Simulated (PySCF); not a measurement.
C₃H₉B₃O₃, charge -1, doublet, at a GFN2-xTB geometry (a state made from the parent by changing its charge; the spin is typed, not shown lowest) (in this run its highest filled SCF level lies above zero, so its values depend strongly on the basis, on diffuse functions most of all); HF/STO-3G (PySCF).

Starting point, a job that works:

The PySCF input:
```python
from pyscf import gto, scf

mol = gto.Mole()
mol.atom = '''
    C    -1.882632   -2.258842   -0.384354
    B    -0.903798   -0.998722   -0.091208
    O     0.475998   -1.281510   -0.063452
    B     1.330207   -0.180549    0.143410
    C     2.920663   -0.499704    0.120092
    O     0.888346    1.035402    0.382769
    B    -0.553030    1.368623    0.493154
    C    -0.957577    2.715968   -0.353330
    O    -1.395612    0.198936    0.142905
    H    -1.648981   -2.721198   -1.342378
    H    -2.927451   -1.955947   -0.400643
    H    -1.766183   -3.028496    0.378153
    H     3.217699   -0.938846   -0.831274
    H     3.186168   -1.214769    0.898254
    H     3.509852    0.401623    0.275409
    H    -2.008701    2.976974   -0.218904
    H    -0.364532    3.579127   -0.046232
    H    -0.797351    2.587618   -1.431396
'''
mol.basis = 'sto-3g'
mol.charge = -1
mol.spin = 1
mol.verbose = 4
mol.build()

mf = scf.UHF(mol)
mf.kernel()
mf.analyze()
```

It converges to -412.34053 Eh.

Edit:
```diff
 mol.charge = -1
-mol.spin = 1
 mol.build()
```

Predict the outcome of the edited job.

spin was left out for an open shell. The program stops before any SCF cycle: `RuntimeError: Electron number 67 and spin 0 are not consistent`.

Edit:
```diff
 mol.spin = 1
+mol.max_memory = 4
 mol.build()
```

What happens when this is run?

max_memory was typed in GB, but PySCF reads MB. The program accepts it and gives the same energy as the correct input, -412.34053 Eh, so here the slip does no harm.

Edit:
```diff
 mol.atom = '''
-    C    -1.882632   -2.258842   -0.384354
-    B    -0.903798   -0.998722   -0.091208
-    O     0.475998   -1.281510   -0.063452
-    B     1.330207   -0.180549    0.143410
-    C     2.920663   -0.499704    0.120092
-    O     0.888346    1.035402    0.382769
-    B    -0.553030    1.368623    0.493154
-    C    -0.957577    2.715968   -0.353330
-    O    -1.395612    0.198936    0.142905
-    H    -1.648981   -2.721198   -1.342378
-    H    -2.927451   -1.955947   -0.400643
-    H    -1.766183   -3.028496    0.378153
-    H     3.217699   -0.938846   -0.831274
-    H     3.186168   -1.214769    0.898254
-    H     3.509852    0.401623    0.275409
-    H    -2.008701    2.976974   -0.218904
-    H    -0.364532    3.579127   -0.046232
-    H    -0.797351    2.587618   -1.431396
+C    -1.88263187   -2.25884204   -0.38435433
+B    -0.90379848   -0.99872182   -0.09120778
+O     0.47599836   -1.28150983   -0.06345170
+B     1,33020729   -0.18054923    0.14340972
+C     2.92066292   -0.49970419    0.12009244
+O     0.88834620    1.03540238    0.38276883
+B    -0.55303012    1.36862306    0.49315428
+C    -0.95757719    2.71596764   -0.35332957
+O    -1.39561160    0.19893558    0.14290532
+H    -1.64898138   -2.72119801   -1.34237772
+H    -2.92745075   -1.95594686   -0.40064314
+H    -1.76618271   -3.02849623    0.37815295
+H     3.21769911   -0.93884606   -0.83127412
+H     3.18616817   -1.21476873    0.89825374
+H     3.50985185    0.40162291    0.27540875
+H    -2.00870109    2.97697420   -0.21890442
+H    -0.36453224    3.57912747   -0.04623218
+H    -0.79735130    2.58761777   -1.43139583
 '''
```

What happens when this is run?

A coordinate of atom 4 has a decimal comma. The run doesn't converge: `SCF not converged.`.

Edit:
```diff
 mol.atom = '''
-    C    -1.882632   -2.258842   -0.384354
-    B    -0.903798   -0.998722   -0.091208
-    O     0.475998   -1.281510   -0.063452
-    B     1.330207   -0.180549    0.143410
-    C     2.920663   -0.499704    0.120092
-    O     0.888346    1.035402    0.382769
-    B    -0.553030    1.368623    0.493154
-    C    -0.957577    2.715968   -0.353330
-    O    -1.395612    0.198936    0.142905
-    H    -1.648981   -2.721198   -1.342378
-    H    -2.927451   -1.955947   -0.400643
-    H    -1.766183   -3.028496    0.378153
-    H     3.217699   -0.938846   -0.831274
-    H     3.186168   -1.214769    0.898254
-    H     3.509852    0.401623    0.275409
-    H    -2.008701    2.976974   -0.218904
-    H    -0.364532    3.579127   -0.046232
-    H    -0.797351    2.587618   -1.431396
+C    -1.88263187   -2.25884204   -0.38435433
+B    -0.90379848   -0.99872182   -0.09120778
+O     0.47599836   -1.28150983   -0.06345170
+Bx     1.33020729   -0.18054923    0.14340972
+C     2.92066292   -0.49970419    0.12009244
+O     0.88834620    1.03540238    0.38276883
+B    -0.55303012    1.36862306    0.49315428
+C    -0.95757719    2.71596764   -0.35332957
+O    -1.39561160    0.19893558    0.14290532
+H    -1.64898138   -2.72119801   -1.34237772
+H    -2.92745075   -1.95594686   -0.40064314
+H    -1.76618271   -3.02849623    0.37815295
+H     3.21769911   -0.93884606   -0.83127412
+H     3.18616817   -1.21476873    0.89825374
+H     3.50985185    0.40162291    0.27540875
+H    -2.00870109    2.97697420   -0.21890442
+H    -0.36453224    3.57912747   -0.04623218
+H    -0.79735130    2.58761777   -1.43139583
 '''
```

Predict the outcome of the edited job.

The element symbol of atom 4 was typed as Bx. The program stops before any SCF cycle: `RuntimeError: Unsupported atom symbol BX`.

Edit:
```diff
 mol.atom = '''
-    C    -1.882632   -2.258842   -0.384354
-    B    -0.903798   -0.998722   -0.091208
-    O     0.475998   -1.281510   -0.063452
-    B     1.330207   -0.180549    0.143410
-    C     2.920663   -0.499704    0.120092
-    O     0.888346    1.035402    0.382769
-    B    -0.553030    1.368623    0.493154
-    C    -0.957577    2.715968   -0.353330
-    O    -1.395612    0.198936    0.142905
-    H    -1.648981   -2.721198   -1.342378
-    H    -2.927451   -1.955947   -0.400643
-    H    -1.766183   -3.028496    0.378153
-    H     3.217699   -0.938846   -0.831274
-    H     3.186168   -1.214769    0.898254
-    H     3.509852    0.401623    0.275409
-    H    -2.008701    2.976974   -0.218904
-    H    -0.364532    3.579127   -0.046232
-    H    -0.797351    2.587618   -1.431396
+C    -3.55765863   -4.26859281   -0.72632442
+B    -1.70793160   -1.88731071   -0.17235772
+O     0.89950654   -2.42170260   -0.11990634
+B     2.51372747   -0.34118860    0.27100509
+C     5.51925302   -0.94430406    0.22694182
+O     1.67873102    1.95662693    0.72332826
+B    -1.04507547    2.58632275    0.93192653
+C    -1.80955863    5.13243500   -0.66769612
+O    -2.63732370    0.37593376    0.27005192
+H    -3.11612319   -5.14231897   -2.53672625
+H    -5.53208016   -3.69620388   -0.75710581
+H    -3.33760161   -5.72302844    0.71460551
+H     6.08057007   -1.77416193   -1.57088042
+H     6.02098523   -2.29558020    1.69745356
+H     6.63265873    0.75895731    0.52044711
+H    -3.79589493    5.62566592   -0.41366940
+H    -0.68886610    6.76357068   -0.08736616
+H    -1.50677558    4.88988890   -2.70494609
 '''
```

What happens when this is run?

Coordinates in bohr were typed where the program reads ångström. The run doesn't converge: `SCF not converged.`.
